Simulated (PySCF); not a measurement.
Atoms are numbered as in `[CH3:1][n:2]1[cH:3][cH:4][c:5]2[cH:6][cH:7][cH:8][cH:9][c:10]12`; H(Xn) means a hydrogen on atom n.

GIAO PBE0/pcSseg-1 shifts (PySCF 2.14, gas phase, non-relativistic, equivalent atoms averaged), each against references optimised in the same way as the molecule (TMS, NH3).

On the GFN2-xTB geometry: C10 140.2, C5 134.7, C3 132.5, C6 126.3, C8 126.2, C7 124.8, C9 112.5, C4 106.5, C1 34.5, N2 149.9, H(C6) 7.99, H(C8) 7.53, H(C7) 7.46, H(C9) 7.46, H(C3) 6.92, H(C4) 6.71, H(C1) 3.90 ppm.

Question: What changes on the PBE0-D3(BJ)/def2-SVP geometry?

Answer: 
| atoms | δ (ppm) | change |
| --- | --- | --- |
| C10 | 139.5 | -0.7 |
| C5 | 133.6 | -1.1 |
| C3 | 132.7 | +0.2 |
| C6 | 126.6 | +0.3 |
| C8 | 126.7 | +0.5 |
| C7 | 125.0 | +0.2 |
| C9 | 112.4 | -0.1 |
| C4 | 106.2 | -0.3 |
| C1 | 33.4 | -1.1 |
| N2 | 151.1 | +1.2 |
| H(C6) | 7.77 | -0.22 |
| H(C8) | 7.35 | -0.18 |
| H(C7) | 7.30 | -0.16 |
| H(C9) | 7.29 | -0.17 |
| H(C3) | 6.82 | -0.10 |
| H(C4) | 6.60 | -0.11 |
| H(C1) | 3.66 | -0.24 |

Bonds between heavy atoms that differ most (equivalent bonds averaged): C4–C5 1.422 → 1.433 Å, C6–C7 1.376 → 1.387 Å, C8–C9 1.378 → 1.389 Å, C7–C8 1.398 → 1.408 Å, N2–C3 1.367 → 1.376 Å. Mean change of bonds to hydrogen: C–H +0.012 Å.

Run times: of two timed runs behind this (PBE0/pcSseg-1 NMR shielding; inputs of 19 atoms), the shorter took 28 s of wall time and the longer 45 s, on one thread (processor not recorded).
